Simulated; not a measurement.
Reactions of `C#[C][AlH][GeH3]`.

Gas-phase electronic energies from the program, PBE0-D4/def2-TZVP geometries. CCSD(T)/CBS adds triple-zeta CCSD(T) − MP2 to the extrapolated MP2 energy (def2 sets, frozen cores). This one scheme is used for every species, atoms too. Functionals use def2-TZVPP. B3LYP here is the variant with VWN-RPA as its local correlation; programs differ in this. Open shells (•) are unrestricted, without spin–orbit coupling. Spin–orbit coupling would lower the free atoms: a little for Al, C; clearly for Ge. Bonds to Ga, Ge are less sure, by a few kJ/mol each and by 10 to 20 or more in all where they break to atoms, as the def2 sets lack core-valence functions. Scalar relativity is left out up to krypton. Each species was taken in one conformer, which may not be the lowest.

```
                                                                           reaction  CCSD(T)/CBS(def2) (eV)
                                     `C#[C][AlH][GeH3]` + H₂ → `C#[C][AlH2]` + GeH₄                    0.12
                             `C#[C][AlH][GeH3]` + CH₃OH → `C[O][AlH][GeH3]` + `C#C`                   -0.78
                `C#[C][AlH][GeH3]` + `CB(O)F` → `C#[C][AlH][CH3]` + `O[B](F)[GeH3]`                    0.52
                                 `C#[C][AlH][GeH3]` + H₂O → `C#[C][AlH][OH]` + GeH₄                   -1.16
                                  `C#[C][AlH][GeH3]` + H–F → `C#[C][AlH][F]` + GeH₄                   -1.65
                                   `C#[C][AlH][GeH3]` + H₂ → `[AlH2][GeH3]` + `C#C`                    0.51
`C#[C][AlH][GeH3]` + `[CH2]1[CH2][GaH]1` → `[GeH3][CH]1[CH2][GaH]1` + `C#[C][AlH2]`                       ?
                                `C#[C][AlH][GeH3]` + NH₃ → `C#[C][AlH][NH2]` + GeH₄                   -0.73
                                       `C#[C][AlH][GeH3]` → Al• + 2 C• + Ge• + 5 H•                       ?
                               `C#[C][AlH][GeH3]` + HCl → `[Cl][AlH][GeH3]` + `C#C`                       ?
```

Task: Fill in the missing values. (Estimate.)

Result: The calculation gave: `C#[C][AlH][GeH3]` + `[CH2]1[CH2][GaH]1` → `[GeH3][CH]1[CH2][GaH]1` + `C#[C][AlH2]`: -0.17 eV; `C#[C][AlH][GeH3]` → Al• + 2 C• + Ge• + 5 H•: +30.87 eV; `C#[C][AlH][GeH3]` + HCl → `[Cl][AlH][GeH3]` + `C#C`: -1.08 eV.

Largest T1 diagnostic: 0.018, for Al•.

Wall-clock times of runs on species here (2 to 11 atoms): PBE0-D4/def2-TZVPP single point (21 runs), 0.05 to 5 s each on 2 to 4 threads; CCSD(T)/def2-TZVPP single point (21 runs), 0.1 s to 5.1 min each on 2 to 4 threads, plus one NVIDIA H100 GPU for one of the runs; PBE0-D4/def2-TZVP relaxation (21 runs), 0.15 to 95 s each on 2 to 4 threads; PBE0-D4/def2-TZVP vibrational analysis (20 runs), 0.15 s to 3.8 min each on 2 to 4 threads. They ran on various AMD EPYC, Arm Neoverse and Intel Xeon processors (where recorded). Some hosts and some GPUs were shared, so the times are rough. The program was a development build.
